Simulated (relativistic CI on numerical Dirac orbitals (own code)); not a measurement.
## Electric-dipole transitions in Md50+

Computed by Dirac-Coulomb-Breit CI, KLI orbitals optimised for each configuration, a model potential for QED, unscaled Slater integrals (own radial code, finite nucleus).

Configurations in the expansion (outside the closed core [Ar] 3d10 4p6 4d10): 4s2.4f5, 4s2.4f4.5s, 4s2.4f4.5p, 4s2.4f3.5s2, 4s.4f6, 4s2.4f3.5s.5p, 4s2.4f3.5p2, 4s2.4f4.6s. Levels of other configurations are missing.

```csv
λ vac (nm),Lower,Upper,A (s⁻¹),gf,Branching (%)
2.6596,4s2.4f5 6H°_9/2 [15],4s2.4f4.5s 6I_7/2 [199],3.12e+05,2.65e-07,0.6
2.6775,4s2.4f5 2G°_7/2 [20],4s2.4f4.5s 6I_7/2 [199],2.28e+04,1.96e-08,0.0
2.6909,4s2.4f5 6F°_9/2 [27],4s2.4f4.5s 4I_9/2 [200],2.00e+05,2.17e-07,0.2
2.7066,4s2.4f5 4H°_9/2 [31],4s2.4f4.5s 6I_7/2 [199],2.95e+06,2.59e-06,5.5
2.7607,4s2.4f5 4G°_7/2 [49],4s2.4f4.5s 6I_7/2 [199],5.93e+05,5.42e-07,1.1
2.7896,4s2.4f5 2H°_9/2 [53],4s2.4f4.5s 6I_7/2 [199],6.80e+05,6.34e-07,1.3
2.8085,4s2.4f5 2H°_9/2 [59],4s2.4f4.5s 4I_9/2 [200],3.80e+04,4.50e-08,0.0
2.8260,4s2.4f5 4H°_7/2 [63],4s2.4f4.5s 6I_7/2 [199],6.13e+05,5.87e-07,1.1
2.8330,4s2.4f5 2H°_11/2 [72],4s2.4f4.5s 4I_9/2 [200],3.32e+05,4.00e-07,0.3
2.8346,4s2.4f5 4I°_9/2 [74],4s2.4f4.5s 4I_9/2 [200],1.73e+05,2.08e-07,0.2
2.8820,4s2.4f5 2H°_9/2 [93],4s2.4f4.5s 6I_7/2 [199],5.31e+04,5.29e-08,0.1
2.8822,4s2.4f5 2F°_7/2 [94],4s2.4f4.5s 6I_7/2 [199],6.72e+04,6.70e-08,0.1
2.8911,4s2.4f5 2H°_11/2 [101],4s2.4f4.5s 4I_9/2 [200],7.09e+05,8.89e-07,0.6
2.8929,4s2.4f5 2F°_7/2 [97],4s2.4f4.5s 6I_7/2 [199],6.83e+04,6.85e-08,0.1
2.8971,4s2.4f5 2I°_11/2 [105],4s2.4f4.5s 4I_9/2 [200],3.14e+05,3.95e-07,0.3
2.9216,4s2.4f5 2H°_9/2 [109],4s2.4f4.5s 6I_7/2 [199],1.79e+05,1.83e-07,0.3
2.9456,4s2.4f5 2H°_9/2 [116],4s2.4f4.5s 6I_7/2 [199],1.65e+04,1.72e-08,0.0
2.9900,4s2.4f5 4D°_5/2 [131],4s2.4f4.5s 6I_7/2 [199],6.91e+04,7.40e-08,0.1
3.0445,4s2.4f5 4G°_11/2 [154],4s2.4f4.5s 4I_9/2 [200],7.39e+04,1.03e-07,0.1
3.0828,4s2.4f5 2F°_5/2 [161],4s2.4f4.5s 6I_7/2 [199],6.93e+04,7.90e-08,0.1
3.0887,4s2.4f5 2H°_11/2 [165],4s2.4f4.5s 4I_9/2 [200],9.91e+03,1.42e-08,0.0
3.1030,4s2.4f5 2F°_5/2 [166],4s2.4f4.5s 6I_7/2 [199],3.78e+04,4.36e-08,0.1
3.1083,4s2.4f5 2H°_11/2 [169],4s2.4f4.5s 4I_9/2 [200],2.19e+04,3.17e-08,0.0
3.1979,4s2.4f5 2F°_5/2 [181],4s2.4f4.5s 6I_7/2 [199],1.22e+04,1.50e-08,0.0
3.2396,4s2.4f5 2D°_5/2 [189],4s2.4f4.5s 6I_7/2 [199],1.11e+04,1.40e-08,0.0
```

Terms are leading LS components. Brackets give the number of a level in order of energy, since labels repeat. The list gives strong lines, with weight on those to low levels, without lines whose two gauges differ by over a factor of 2.5, among the lowest 200 of 2907 levels, so that lines to higher ones, which can be the strongest, are missing. Levels whose partners in the same complex of configurations lie outside the list can be far off, and so can their lines. Rates are taken at the computed energies, electric ones in the length gauge.

At this charge energies of transitions that change n are usually good to better than 1 %, and those within a shell (Δn = 0) to a few per cent.

LS names give the leading component of a level, which can be under half, so a name can repeat, a term be missing and a line seem to break the LS rules.

Cost: the calculation behind this took 1.9 s of wall time on one thread (processor not recorded).
